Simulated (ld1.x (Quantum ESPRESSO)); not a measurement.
Pseudopotential generation for F: TM, BLYP, scalar-relativistic.

fluorine (F), norm-conserving Troullier–Martins (Kleinman–Bylander form), made with ld1.x (Quantum ESPRESSO) 7.5 (BLYP, scalar-relativistic). Core [He], reference 2s2 2p4 (charge +1). Waves: 2p (bound): rc 0.80 bohr; 2s (bound): rc 0.60 bohr. Local part: the s channel. Core correction: Bessel-smoothed model core inside 0.60 bohr.

All-electron outer shells of the reference configuration (BLYP, scalar-relativistic, ld1.x):

```csv
shell,level (eV),outermost node (bohr),outermost maximum (bohr)
2s,-47.25,0.24,0.75
2p,-28.32,–,0.68
```

What the tests gave:

| Quantity | Value |
| --- | --- |
| Cutoffs needed | 200 Ry and over 300 Ry (the cutoffs (Ry, on a coarse ladder) from which the occupation-weighted sum of valence levels, in a spherical-Bessel basis at the reference potential, stays within 10 and 1 mRy of its value at 400 Ry) |
| Ghost test | no extra level below or beside the all-electron valence levels (p, s, d, f tested) (spherical-Bessel basis up to 400 Ry, 20 bohr box) |
| Largest excitation error | +246 meV (all-electron minus pseudo) for 2s2 2p1, out of 7 test configurations |

Generation and tests took about 0.81 s on one core of a shared server CPU.
